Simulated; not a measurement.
Species: Ga+. Configuration: [Ne] 3s2 3p5 3d10 4s2 4p1 (not the ground configuration). Calculated with a radial shooting solver on a logarithmic mesh with Libxc functionals: scalar-relativistic Kohn-Sham, exchange-only r2SCAN, spin-polarised, spherical densities, finite nucleus; open shells are filled with parallel spins first; meta-GGA in the generalised Kohn-Sham scheme; Fermi nuclear charge, rms radius 3.9973 fm.

Unscreened Slater integrals over Kohn-Sham orbitals (cm^-1). They are taken over the spin-up orbitals.

| integral | value |
|---|---|
| F0(4p,4p) | 76789 |
| F2(4p,4p) | 40224 |
| F0(4p,4s) | 83811 |
| G1(4p,4s) | 54999 |
| F0(4p,3d) | 99926 |
| F2(4p,3d) | 19256 |
| G1(4p,3d) | 7048.5 |
| G3(4p,3d) | 6056.0 |
| F0(4p,3p) | 100770 |
| F2(4p,3p) | 16646 |
| G0(4p,3p) | 3868.8 |
| G2(4p,3p) | 4412.9 |
| F0(4s,4s) | 93563 |
| F0(4s,3d) | 119370 |
| G2(4s,3d) | 11105 |
| F0(4s,3p) | 120750 |
| G1(4s,3p) | 6901.9 |
| F0(3d,3d) | 268320 |
| F2(3d,3d) | 125620 |
| F4(3d,3d) | 78466 |
| F0(3d,3p) | 280590 |
| F2(3d,3p) | 133600 |
| G1(3d,3p) | 163850 |
| G3(3d,3p) | 100330 |
| F0(3p,3p) | 296240 |
| F2(3p,3p) | 148480 |

Derived for the open shells (J is the average intra-shell exchange parameter used in DFT+U). 3p: J = F2/5 = 29700 cm^-1. 4p: J = F2/5 = 8045 cm^-1.

Timing: the run behind this took 0.17 s of wall time on one thread (processor not recorded).
